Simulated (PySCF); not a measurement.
Polarisability and C₆ of Cm⁵²⁺ (curium, charge +52)

[Kr] 4d8, high-spin 3F determinant. All numbers are calculated (PySCF 2.14, scalar relativity by spin-free X2C-1e, in an uncontracted even-tempered set (18 s from 7.2 bohr⁻², ratio 2.5; 14 p from 9.3 bohr⁻², ratio 2.5; 8 d from 9.3 bohr⁻², ratio 2.5; 4 f from 44 bohr⁻², ratio 2.7; 3 g from 65 bohr⁻², ratio 2.7)). Coupled (time-dependent) response in atomic units; α is the mean over directions.

```json
{"method": "UHF", "mean α (bohr³)": "0.007271", "C₆ (like pair)": "0.001270", "S(−4)": "1.432e-05"}
```

S(−4) is the Cauchy moment in α(ω) = α(0) + S(−4) ω² + …

Spin-orbit coupling is absent.

α(iu) at UHF:

```json
{"u (hartree)": "0", "α(iu) (bohr³)": "0.007271"}
{"u (hartree)": "3.00", "α(iu) (bohr³)": "0.007146"}
{"u (hartree)": "6.00", "α(iu) (bohr³)": "0.006809"}
{"u (hartree)": "12.0", "α(iu) (bohr³)": "0.005844"}
{"u (hartree)": "18.0", "α(iu) (bohr³)": "0.004896"}
{"u (hartree)": "24.0", "α(iu) (bohr³)": "0.004124"}
{"u (hartree)": "30.0", "α(iu) (bohr³)": "0.003523"}
{"u (hartree)": "45.0", "α(iu) (bohr³)": "0.002532"}
{"u (hartree)": "60.0", "α(iu) (bohr³)": "0.001954"}
{"u (hartree)": "90.0", "α(iu) (bohr³)": "0.001326"}
{"u (hartree)": "150", "α(iu) (bohr³)": "0.0007790"}
```

A single London oscillator, α(iu) = α/(1 + u²/ω²), gives C₆ = (3/4) ω α². Matching the computed C₆ needs ω = 4 × 0.001270 / (3 × 0.007271²) = 32.0 hartree.

For an ion, C₆ is the dispersion term alone; charge-induced terms of lower order in 1/R come first.

Spin-orbit coupling is strong in this species (close to jj coupling), so the high-spin LS determinant is a model state, not a physical level.
